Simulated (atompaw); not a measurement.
**Pseudopotential generation for Au: PAW (atompaw), LDA (PW92), scalar-relativistic.**

```
Element                 : gold (Au)
Generator               : atompaw 4.2.0.5
Type                    : PAW
Functional              : LDA (PW92)
Relativity              : scalar-relativistic
Frozen core             : [Kr] 4d10 4f14
Valence charge          : 19
Reference configuration : 5s2 5p6 5d10 6s0 6p0 (charge +1)
Partial waves           : 5s (bound): rc 1.40 bohr; 6s (bound, empty): rc 2.15 bohr; 5p (bound): rc 1.85 bohr; 6p (bound, empty): rc 2.15 bohr; 5d (bound): rc 2.15 bohr; 5d channel at -0.8 Ry: rc 2.15 bohr
Local potential         : bessel scheme, radius 1.50 bohr
Core correction         : smooth core density matched at 1.30 bohr
Augmentation charge     : sinc compensation charge, radius 1.95 bohr; PAW radius 2.15 bohr; waves and projectors: custom rrkj vanderbiltortho
```

All-electron outer shells of the reference configuration (LDA (PW92), scalar-relativistic, ld1.x):

| shell | level (eV) | outermost node (bohr) | outermost maximum (bohr) |
| --- | --- | --- | --- |
| 4d | -334.39 | 0.20 | 0.41 |
| 5s | -117.35 | 0.48 | 0.84 |
| 4f | -90.11 | – | 0.37 |
| 5p | -68.67 | 0.52 | 0.96 |
| 5d | -15.62 | 0.56 | 1.21 |
| 6s | -13.60 | 1.11 | 2.24 |
| 6p | -6.88 | 1.31 | 2.98 |

Calculated quality:

* Cutoffs needed: 35 Ry and 55 Ry (the cutoffs (Ry, on a coarse ladder) from which the occupation-weighted sum of valence levels, in a spherical-Bessel basis at the reference potential, stays within 10 and 1 mRy of its value at 400 Ry)
* Ghost test: no extra level below or beside the all-electron valence levels (s, p, d, f tested) (spherical-Bessel basis up to 400 Ry, 20 bohr box)
* Lowest eigenvalue of the overlap operator: 0.34 (s channel)
* Overlap eigenvalues printed by atompaw (projector basis): 0.185, 0.262, 0.981, 18.8, 102, 1.34e+03
* Share of each valence orbital outside the PAW sphere: 5s 0 %, 6s 67 %, 5p 1 %, 6p 89 %, 5d 17 %

Generation and tests took about 8.7 s on one core of a shared server CPU.
